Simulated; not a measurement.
Relaxation of a periodic cell of 21 atoms, H2C18S (surface graphene monolayer, adsorbate H2S), to a largest force component of 0.03 eV/Å in at most 60 steps.

Method: DFT LDA, scalar-relativistic, plane waves, PAW. Settings: cutoff 420 eV, k mesh 2x2x1, gaussian smearing 0.02 eV, no spin polarisation.

```xyz
21
Lattice="7.3980 0.0000 0.0000 -3.6990 6.4069 0.0000 0.0000 0.0000 11.0000" Properties=species:S:1:pos:R:3
C 0.000 0.000 1.000
C 1.233 0.712 1.000
C -1.233 2.136 1.000
C 0.000 2.847 1.000
C -2.466 4.271 1.000
C -1.233 4.983 1.000
C 2.466 0.000 1.000
C 3.699 0.712 1.000
C 1.233 2.136 1.000
C 2.466 2.847 1.000
C 0.000 4.271 1.000
C 1.233 4.983 1.000
C 4.932 0.000 1.000
C 6.165 0.712 1.000
C 3.699 2.136 1.000
C 4.932 2.847 1.000
C 2.466 4.271 1.000
C 3.699 4.983 1.000
S 3.760 0.278 2.790
H 2.452 0.475 2.990
H 3.662 -1.041 2.990
```

Where does it end, and by what steps?

The run converged. The force dipped under the threshold on the way, but the program's further checks kept it going. Limits of this set-up: slab without dipole correction, no dispersion correction for a molecule that may bind weakly. After 20 steps the energy has fallen by 4.244 eV; S19 moved furthest, 1.67 Å. Parted: C8–S19.

```csv
step,energy less start (eV),largest force component (eV/Å),accepted
0,0.0000,6.394,yes
1,-1.5074,5.041,yes
2,-2.4455,3.028,yes
3,-3.0338,2.297,yes
4,-3.5768,1.186,yes
5,-3.9108,0.998,yes
6,-4.1163,0.700,yes
7,-4.2083,0.289,yes
8,-4.2277,0.244,yes
9,-4.2165,0.730,no
10,-4.2341,0.062,yes
11,-4.2360,0.169,yes
12,-4.2387,0.146,yes
13,-4.2409,0.130,yes
14,-4.2424,0.092,yes
15,-4.2431,0.063,yes
16,-4.2438,0.102,yes
17,-4.2441,0.050,yes
18,-4.2443,0.008,yes
19,-4.2445,0.027,yes
20,-4.2445,0.025,yes
```

```xyz
21
Lattice="7.3980 0.0000 0.0000 -3.6990 6.4069 0.0000 0.0000 0.0000 11.0000" Properties=species:S:1:pos:R:3
C 0.036 0.033 0.869
C 1.271 0.746 0.867
C -1.183 2.163 0.870
C 0.036 2.866 0.873
C -2.428 4.289 0.868
C -1.183 5.009 0.863
C 2.517 0.028 0.857
C 3.736 0.731 0.860
C 1.271 2.154 0.873
C 2.517 2.873 0.871
C 0.037 4.305 0.871
C 1.271 5.018 0.871
C 4.970 0.019 0.865
C 6.215 0.738 0.869
C 3.736 2.169 0.867
C 4.970 2.881 0.869
C 2.516 4.298 0.872
C 3.736 5.002 0.869
S 3.258 -0.194 4.308
H 2.373 0.493 3.545
H 3.494 -1.061 3.290
```

The run took 92 s on 1 thread of Arm Neoverse V2, with other jobs on the host, peak memory 0.57 GiB.
